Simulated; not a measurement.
The numbers below are computed, except where a source is named.
Question: Code: a radial shooting solver on a logarithmic mesh with Libxc functionals. Model: Dirac Kohn-Sham, LDA (Slater exchange, Perdew-Wang correlation), spin-unpolarised, spherical densities, point nucleus; open shells fill j = l - 1/2 first. Each species is in its NIST ground configuration. Rank Rf4+, Sg4+, Hs4+, Bh4+, Db4+ by mean radius of the outermost orbital (bohr), largest first.

Answer: Db4+ 1.90, Sg4+ 1.84, Bh4+ 1.78, Hs4+ 1.72, Rf4+ 1.49.

Timing: 10 timed runs behind this took 0.22 to 0.4 s of wall time each (median 0.24 s), on one thread (processor not recorded).
